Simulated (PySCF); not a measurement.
Compound: Cu(CO)(vinyl), C3H3CuO (singlet state).
SMILES: `C=[CH][Cu]<-[C-]#[O+]`

The closed-shell ground state was solved at several levels (PySCF, density fitting, gas phase, non-relativistic). Isolated species at its PBE0-D3(BJ)/def2-SVP geometry, gas phase.

| level | basis functions | total energy (Eh) | HOMO (eV) | LUMO (eV) | gap (eV) | dipole (D) |
| --- | --- | --- | --- | --- | --- | --- |
| B3LYP/pcSseg-1 (pcSseg-2 on Cu) | 156 | -1831.9263 | -6.53 | -2.48 | 4.05 | 3.03 |
| PBE/pcSseg-1 (pcSseg-2 on Cu) | 156 | -1831.4143 | -5.65 | -3.14 | 2.51 | 2.49 |
| PBE/pcJ-1 (pcSseg-1 on Cu) | 183 | -1831.2236 | -5.58 | -3.10 | 2.48 | 2.52 |
| wB97X-D/def2-SVPD | 141 | -1831.4517 | -8.49 | -0.63 | 7.86 | 3.49 |

**Question.** What might PBE0/pcSseg-1 (pcSseg-2 on Cu) (156 basis functions) give for the same quantities?

**Answer.** Total energy -1831.3911 Eh, HOMO -6.68 eV, LUMO -2.24 eV, gap 4.44 eV, dipole 3.18 D.

**Question.** Over all these levels, which gives the widest orbital gap and which the narrowest?

**Answer.** wB97X-D/def2-SVPD (range-separated hybrid) has the widest, 7.86 eV, and PBE/pcJ-1 (pcSseg-1 on Cu) (GGA) the narrowest, 2.48 eV. Functional and basis both differ between the two, so the spread mixes both effects.

**Question.** In the pcSseg-1 (pcSseg-2 on Cu) basis, how does the gap go with the fixed share of exact exchange?

**Answer.** PBE (0 %) 2.51 eV; B3LYP (20 %) 4.05 eV; PBE0 (25 %) 4.44 eV. Each rise in the share widens the gap here.

**Question.** How far do the dipole and the HOMO energy spread over the levels?

**Answer.** The dipole runs from 2.49 to 3.49 D (mean 2.94 D) and the HOMO from -8.49 to -5.58 eV.

wB97X-D is run here without its empirical dispersion term; that term would change no orbital, density or response property at a fixed geometry.

Wall time of the runs with 8 atoms in the input: B3LYP/pcSseg-1 Cu:pcSseg-2 NMR shielding, 15 s; PBE0/pcSseg-1 Cu:pcSseg-2 NMR shielding, 23 s; PBE/pcSseg-1 Cu:pcSseg-2 NMR shielding, 26 s; TDDFT wB97X-D/def2-SVPD, 27 s; PBE/pcJ-1 Cu:pcSseg-1 indirect spin-spin coupling, 32 s. They ran on one thread of Arm Neoverse V1. Each time covers all that its run computed. The hosts were shared, so the times are rough.
